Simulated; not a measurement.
`O[SiH2][AlH][Cl]` + `CNC` → `C[N](C)[AlH][Cl]` + `O[SiH3]` at 600 K and 1 bar (cleavage of the Al–Si bond).

Calculated with an electronic-structure code (gas phase, PBE0-D4/def2-TZVP geometries, no zero-point term in ΔE). CBS: MP2 limit from def2 TZ/QZ plus the TZ coupled-cluster correction, frozen cores. Each species was taken in one conformer, which may not be the lowest.

```json
{"species": "`O[SiH2][AlH][Cl]`", "CCSD(T)/CBS energy (Eh)": "-1068.55078", "H − E (kJ/mol)": "162.6", "S (J/(mol·K))": "452.3"}
{"species": "`CNC`", "CCSD(T)/CBS energy (Eh)": "-135.00321", "H − E (kJ/mol)": "284.6", "S (J/(mol·K))": "333.5"}
{"species": "`C[N](C)[AlH][Cl]`", "CCSD(T)/CBS energy (Eh)": "-836.90351", "H − E (kJ/mol)": "303.8", "S (J/(mol·K))": "451.1"}
{"species": "`O[SiH3]`", "CCSD(T)/CBS energy (Eh)": "-366.69042", "H − E (kJ/mol)": "135.7", "S (J/(mol·K))": "307.9"}
```

H − E and S are ideal-gas, rigid-rotor, harmonic terms from PBE0-D4/def2-TZVP, for one conformer and one mirror image of each species. 1 Eh = 2625.50 kJ/mol, R = 8.31446 J/(mol·K).

By hand: ΔE, ΔH, ΔS and ΔG.

ΔE = (-836.90351) + (-366.69042) − (-1068.55078) − (-135.00321) = -0.03994 Eh = -104.9 kJ/mol. Δ(H − E) = 303.8 + 135.7 − 162.6 − 284.6 = -7.7, so ΔH = -112.6 kJ/mol. ΔS = 451.1 + 307.9 − 452.3 − 333.5 = -26.8 J/(mol·K). ΔG = -112.6 − 600 × (-26.8)/1000 = -96.5 kJ/mol.

By hand: the equilibrium constant, and the temperature at which ΔG would vanish if ΔH and ΔS stayed fixed.

log₁₀ K = −ΔG/(RT ln 10) = 8.4. ΔG = 0 at ΔH/ΔS = 4201 K, far beyond where these terms or the molecules hold.

ΔH outweighs TΔS. A doubt of 5 kJ/mol in ΔE shifts log₁₀ K by 0.4 here. Other conformers and mirror images would add mixing entropy, several J/(mol·K) or more a flexible species. Modes under 60 cm⁻¹, often nearly free rotors, make the harmonic entropy too high. These are equilibria of isolated gas molecules and say nothing of rates. Largest T1 diagnostic: 0.011 (customary marks: 0.02 for closed shells, 0.045 for open ones).

Wall-clock times of runs on species here (6 to 12 atoms): PBE0-D4/def2-TZVP relaxation (4 runs), 6 to 84 s each; PBE0-D4/def2-TZVP vibrational analysis (4 runs), 22 s to 2.5 min each. They ran on 2 to 4 threads of Arm Neoverse V1 or Arm Neoverse V2 (where recorded). Some hosts were shared, so the times are rough. The program was a development build.
